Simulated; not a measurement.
Consider the formal exchange of groups at a C–O bond: `C[O][Sn][O]C` + `[OH][AlH][AlH2]` → `[CH3][Al]([OH])[AlH2]` + `C[O][Sn][OH]`.

Calculated with an electronic-structure code (gas phase, PBE0-D4/def2-TZVP geometries, no zero-point term in ΔE). CBS: MP2 limit from def2 TZ/QZ plus the TZ coupled-cluster correction, frozen cores. DFT in def2-TZVPP. HSE06 is defined as in plane-wave codes. Elements past krypton have def2 core potentials. For Sn outer-core shells are correlated without core-valence functions, which leaves a few kJ/mol of doubt a bond. Each species was taken in one conformer, which may not be the lowest.

Q: Is it downhill or uphill in electronic energy at CCSD(T)/CBS, and by how much? (An estimate is asked.)

A: The calculation gave: Downhill: ΔE = -107.4 kJ/mol.

Q: What do these levels give: LDA (SPW92), PBE0-D4, r2SCANh-D4, HSE06-D4, CAM-B3LYP-D4, PBE, revPBE, PBE0, HSE06, CCSD(T)/def2-SVP, CCSD(T)/def2-TZVPP, HF/CBS(def2)? (An estimate is asked.)

A: Computed: LDA (SPW92) -107.1, PBE0-D4 -106.0, r2SCANh-D4 -110.0, HSE06-D4 -106.1, CAM-B3LYP-D4 -97.7, PBE -107.9, revPBE -107.9, PBE0 -107.7, HSE06 -107.8, CCSD(T)/def2-SVP -81.9, CCSD(T)/def2-TZVPP -104.7, HF/CBS(def2) -87.1 kJ/mol.

Largest T1 diagnostic among the species: 0.017.

At CCSD(T), def2-SVP lies +25.6 kJ/mol from the extrapolated value and def2-TZVPP +2.7 kJ/mol. Leaving LDA and LC-ωPBE aside and taking each functional with its dispersion term where it has one, the values, not all of them listed here, spread over 14.2 kJ/mol, from r2SCAN-D4 to BHLYP-D4. In def2-TZVPP, CCSD(T) changes the Hartree–Fock value by −17.2 kJ/mol (the triples alone add −1.5 kJ/mol) and MP2 changes it by −23.6 kJ/mol.

Wall times of runs on species here (7 to 11 atoms): LC-wPBE/def2-TZVPP single point (4 runs), 2 to 3.7 s each; CAM-B3LYP-D4/def2-TZVPP single point (4 runs), 2.6 to 4.6 s each; CCSD(T)/def2-SVP single point (4 runs), 0.9 to 9 s each; PBE0-D4/def2-TZVP vibrational analysis (4 runs), 55 s to 2.6 min each. They ran on 2 to 4 threads of various AMD EPYC and Arm Neoverse processors. The hosts were shared with other jobs. The program was a development build.
